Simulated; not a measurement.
**Nudged elastic band run: C5H11B**

Input file:

```yaml
crystal:
  periodic: [false, false, false]
  atoms:
    - { symbol: C, position_ang: [-1.34762, -0.138666, -2.682852] }
    - { symbol: B, position_ang: [-0.280785, -0.306567, -1.53142] }
    - { symbol: C, position_ang: [-0.53352, 0.208703, -0.107621] }
    - { symbol: C, position_ang: [0.317578, 0.12086, 0.957238] }
    - { symbol: C, position_ang: [1.711606, -0.526315, 0.916406] }
    - { symbol: C, position_ang: [-0.064556, 0.684789, 2.339343] }
    - { symbol: H, position_ang: [-1.596092, -1.119595, -3.121817] }
    - { symbol: H, position_ang: [-0.91951, 0.45562, -3.508353] }
    - { symbol: H, position_ang: [-2.283391, 0.342775, -2.367918] }
    - { symbol: H, position_ang: [0.73013, -0.842097, -1.79958] }
    - { symbol: H, position_ang: [-1.492567, 0.705809, 0.105757] }
    - { symbol: H, position_ang: [2.477796, 0.213981, 1.203614] }
    - { symbol: H, position_ang: [1.763548, -1.352737, 1.64573] }
    - { symbol: H, position_ang: [1.949089, -0.916115, -0.081456] }
    - { symbol: H, position_ang: [-1.066203, 1.137798, 2.320142] }
    - { symbol: H, position_ang: [-0.050814, -0.117438, 3.097113] }
    - { symbol: H, position_ang: [0.66611, 1.448794, 2.656173] }
basis:
  gaussian: { orbitals: STO-3G }
hamiltonian:
  xc: b3lyp
neb:
  order_check: false
  images: 5
  f_tol: 0.03
  max_iterations: 60
  initial_path: idpp
  final_atoms:
    - { symbol: C, position_ang: [-1.34263793, -0.12641481, -2.68620581] }
    - { symbol: B, position_ang: [-0.25964633, -0.25520244, -1.54468458] }
    - { symbol: C, position_ang: [-0.54895208, 0.16930446, -0.09808531] }
    - { symbol: C, position_ang: [0.31073842, 0.10366221, 0.961565] }
    - { symbol: C, position_ang: [1.7545299, -0.41999656, 0.89035242] }
    - { symbol: C, position_ang: [-0.11263762, 0.56639767, 2.36892764] }
    - { symbol: H, position_ang: [-2.30637578, 0.28278259, -2.35316708] }
    - { symbol: H, position_ang: [-1.5288263, -1.11157703, -3.14723532] }
    - { symbol: H, position_ang: [-0.96144481, 0.51416153, -3.49994207] }
    - { symbol: H, position_ang: [0.7903527, -0.6940062, -1.83733147] }
    - { symbol: H, position_ang: [-1.5448753, 0.57521448, 0.13810154] }
    - { symbol: H, position_ang: [2.45610166, 0.36875435, 1.21174787] }
    - { symbol: H, position_ang: [1.87969873, -1.27202687, 1.5802623] }
    - { symbol: H, position_ang: [2.02031311, -0.74112994, -0.12471997] }
    - { symbol: H, position_ang: [-1.14860016, 0.93466439, 2.37080565] }
    - { symbol: H, position_ang: [-0.02972348, -0.26747403, 3.08713883] }
    - { symbol: H, position_ang: [0.55278427, 1.3724852, 2.72296936] }
```

Run as:

```bash
$ dft run input.yaml --threads 1 --pin off --max-ram 2048MiB --backend cpu --events-out ev --progress --plain --runs-dir out
```

Output, in part (warnings, iteration lines, the closing report on the highest movable image, with atoms numbered from 0):

```
NEB end point (image 0): max|allowed force component| = 1.614e-3 eV/Å (the criterion of neb.relax_end_points is 1.000e-2)
NEB end point (image 6): max|allowed force component| = 1.463e-2 eV/Å (the criterion of neb.relax_end_points is 1.000e-2)
NEB iter   1: max|band force component| = 1.115e0 eV/Å  barrier→ = 0.0653 eV  barrier← = 0.0653 eV  Δτ_max = 0.0922 Å  (156 SCF iters)
NEB iter   2: max|band force component| = 1.510e-1 eV/Å  barrier→ = 0.0218 eV  barrier← = 0.0218 eV  CI = image 3  Δτ_max = 0.0296 Å  (120 SCF iters)
NEB iter   3: max|band force component| = 2.132e-1 eV/Å  barrier→ = 0.0199 eV  barrier← = 0.0200 eV  CI = image 3  Δτ_max = 0.0148 Å  (123 SCF iters)
NEB iter   4: max|band force component| = 3.259e-2 eV/Å  barrier→ = 0.0198 eV  barrier← = 0.0198 eV  CI = image 3  Δτ_max = 0.0039 Å  (116 SCF iters)
NEB iter   5: max|band force component| = 1.361e-2 eV/Å  barrier→ = 0.0197 eV  barrier← = 0.0198 eV  CI = image 3  Δτ_max = 0.0000 Å  (200 SCF iters)
Total energy: -5968.39419971 eV, -219.3344413164 hartree
Atom 0 at    -1.275178     0.026812    -2.715018 Å, force    -0.001953     0.001795     0.004648 eV/Å
Atom 1 at    -0.176718    -0.122730    -1.587710 Å, force    -0.002021    -0.001530    -0.002151 eV/Å
Atom 2 at    -0.544095     0.118561    -0.115497 Å, force     0.009627     0.000452     0.004498 eV/Å
Atom 3 at     0.292228     0.028298     0.960334 Å, force    -0.003358     0.001942    -0.000492 eV/Å
Atom 4 at     1.783413    -0.339192     0.886751 Å, force    -0.002389    -0.001138     0.000112 eV/Å
Atom 5 at    -0.209033     0.298165     2.392259 Å, force    -0.001126     0.000393     0.001036 eV/Å
Atom 6 at    -2.113161    -0.665853    -2.527033 Å, force    -0.000721     0.001765     0.000220 eV/Å
Atom 7 at    -0.904382    -0.159419    -3.731349 Å, force     0.004312    -0.001500    -0.004696 eV/Å
Atom 8 at    -1.714111     1.038662    -2.692880 Å, force    -0.002420    -0.001334     0.001005 eV/Å
Atom 9 at     0.920501    -0.420388    -1.882697 Å, force     0.002217    -0.000451    -0.001704 eV/Å
Atom 10 at    -1.581831     0.394928     0.127522 Å, force    -0.002296    -0.000169     0.000084 eV/Å
Atom 11 at     2.392800     0.477487     1.310110 Å, force    -0.000279     0.000107     0.000067 eV/Å
Atom 12 at     1.977795    -1.241520     1.491340 Å, force     0.001305    -0.000360     0.000004 eV/Å
Atom 13 at     2.105736    -0.525752    -0.145379 Å, force    -0.000766    -0.000069    -0.002066 eV/Å
Atom 14 at    -1.277458     0.557710     2.396707 Å, force    -0.000086    -0.000112    -0.000350 eV/Å
Atom 15 at    -0.056327    -0.592694     3.025523 Å, force     0.000095     0.000028    -0.000329 eV/Å
Atom 16 at     0.360619     1.126525     2.847516 Å, force    -0.000141     0.000180     0.000114 eV/Å
Dipole moment:     0.037474     0.023132     0.313360 e Å
```

The forces met the threshold. A vibrational analysis at the climbing image gives one clearly imaginary mode, 107i cm⁻¹: a first-order saddle point. Limits of this set-up: minimal basis.

Final band (atoms are numbered from 1 in the order of the input):

```json
{"image": "0", "path coordinate (Å)": "0.00", "energy (kcal/mol)": "0.0", "dihedral H7–C1–B2–C3 (°)": "-124"}
{"image": "1", "path coordinate (Å)": "0.61", "energy (kcal/mol)": "0.1", "dihedral H7–C1–B2–C3 (°)": "-103"}
{"image": "2", "path coordinate (Å)": "1.21", "energy (kcal/mol)": "0.3", "dihedral H7–C1–B2–C3 (°)": "-81"}
{"image": "3", "path coordinate (Å)": "1.82", "energy (kcal/mol)": "0.5", "dihedral H7–C1–B2–C3 (°)": "-59"}
{"image": "4", "path coordinate (Å)": "2.41", "energy (kcal/mol)": "0.3", "dihedral H7–C1–B2–C3 (°)": "-38"}
{"image": "5", "path coordinate (Å)": "3.01", "energy (kcal/mol)": "0.1", "dihedral H7–C1–B2–C3 (°)": "-19"}
{"image": "6", "path coordinate (Å)": "3.60", "energy (kcal/mol)": "0.0", "dihedral H7–C1–B2–C3 (°)": "0"}
```

The run took 37 s on 1 thread of AMD EPYC 9R45 96-Core Processor (Zen 5), on a shared host, peak memory 0.13 GiB.
